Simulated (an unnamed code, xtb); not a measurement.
Final energies of W(O)2F (drawn as [O]=[W](=[O])[F]), multiplicity 2 in kcal/mol relative to the start "all coordinates scaled by 0.88", each level at its own relaxed geometry (xtb for GFN2-xTB, else the unnamed code in def2-TZVP with def2 ECPs; the unnamed code runs unrestricted). A star marks a level that ends at another structure (bonds, symmetry or shape) than B3LYP (VWN5). A few starts can't show that the lowest structure is among them.

GFN2-xTB has no spin polarisation.

The structure taken as zero, at B3LYP (VWN5)/def2-TZVP with def2 ECPs:

```xyz
4

W      0.0724     0.1877     0.1183
O      1.5673    -0.4012    -0.4698
O     -0.4894    -0.7894     1.4055
F     -1.1504     1.0029    -1.0540
```
Charge 0, spin multiplicity 2.

| start | ends at B3LYP (VWN5) as | GFN2-xTB | PBE | B3LYP (VWN5) |
|---|---|---|---|---|
| all coordinates scaled by 0.88 | same bonds (Cs) | 0.0 | 0.0 | 0.0 |
| positions of W1 and O3 exchanged | same bonds (Cs); against the zero: nearly the same geometry | 49.1* | 0.0 | 0.0 |

* positions of W1 and O3 exchanged, GFN2-xTB: formed O–O (bonds: 1 F–W, 1 O–O, 2 O–W) (C2v).

Spin–orbit coupling is left out, which matters for heavy atoms. The multiplicity was held at 2; other spin states were not compared, and one may lie lower.
